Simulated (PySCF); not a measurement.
C₄H₉AsO.
InChI=1S/C4H9AsO/c1-4(5)2-6-3-4/h2-3,5H2,1H3

Torsions of this conformer, `[CH3:1][C:2]1([AsH2:3])[CH2:4][O:5][CH2:6]1`: H–As3–C2–C1 79°, H–As3–C2–C1 168°.

The closed-shell ground state was solved at several levels (PySCF, density fitting, gas phase). Isolated species at its GFN2-xTB geometry (one conformer only). The calculation is non-relativistic and has no spin–orbit coupling, an omission that weighs most on arsenic.

```
         level  basis functions  HOMO (eV)  LUMO (eV)  gap (eV)  dipole (D)
PBE0/def2-SVPD              213      -7.09       0.01      7.10        1.68
 PBE0/pcSseg-1              171      -7.03       0.18      7.21        1.69
```

(1) Estimate the row for B3LYP/pcJ-1 (pcSseg-1 on As), a basis of 266 functions; the other rows only guide the guess.

(2) Over all these levels, which gives the widest orbital gap and which the narrowest?

(3) How far do the dipole and the HOMO energy spread over the levels?

Answers

(1) HOMO -6.80 eV, LUMO -0.03 eV, gap 6.77 eV, dipole 1.69 D.

(2) PBE0/pcSseg-1 (global hybrid, 25 % exact exchange) has the widest, 7.21 eV, and B3LYP/pcJ-1 (pcSseg-1 on As) (global hybrid, 20 % exact exchange) the narrowest, 6.77 eV. Functional and basis both differ between the two, so the spread mixes both effects.

(3) The dipole runs from 1.68 to 1.69 D (mean 1.69 D) and the HOMO from -7.09 to -6.80 eV.

Cost: 3 timed runs behind this (inputs of 15 atoms) took 26 to 75 s of wall time each, on one thread of Arm Neoverse V1. Of these: PBE0/pcSseg-1 NMR shielding, 26 s; TDDFT PBE0/def2-SVPD, 53 s. This isn't a like-for-like benchmark. The hosts were shared, so the times are rough.
